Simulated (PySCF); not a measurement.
Point groups of optimised structures. Theory: PBE0/pcSseg-1 in PySCF (dipole) on a GFN2-xTB geometry, gas phase. The symmetry is that of the one conformer found, every atom within 0.08 Å of its image; none is proved a minimum here.

(1) Point group, rotor type and polarity of `[CH3:1][CH2:2][C@@H:3]([F:4])[C:5](=[O:6])[O:7][CH:8]1[CH2:9][CH2:10]1` with C1–C2–C3–F4 -64°, C2–C3–C5–O6 69°, C3–C5–O7–C8 179°, C5–O7–C8–C9 147°?

(2) What symmetry has `N#CC1=C[SiH2][C@H]2C[C@@H]1C2`?

(3) What symmetry has `[CH2:1]=[CH:2][CH2:3][n:4]1[cH:5][c:6]([C:7]([F:8])([F:9])[F:10])[n:11][n:12]1` with C1–C2–C3–N4 124°, C2–C3–N4–C5 -62°?

Results:

(1) C1; near-prolate asymmetric top; symmetry number 1; this conformer is chiral (no improper operation); dipole 1.07 D.

(2) Cs; asymmetric top; symmetry number 1; 2 operations, which sort the 18 atoms into 14 sets; dipole 4.31 D, in the ab plane, which is the mirror; A, B, C = 2637, 1135, 912.9 MHz.

(3) C1; near-prolate asymmetric top; symmetry number 1; this conformer is chiral (no improper operation); dipole 6.14 D; A, B, C = 2083, 481.5, 431.6 MHz.

Run times: 3 timed runs behind this (PBE0/pcSseg-1 NMR shielding; inputs of 18 to 21 atoms) took 44 s to 3.2 min of wall time each, on one thread of Intel Xeon at 2.5 GHz (where recorded). Some hosts were shared with other jobs.
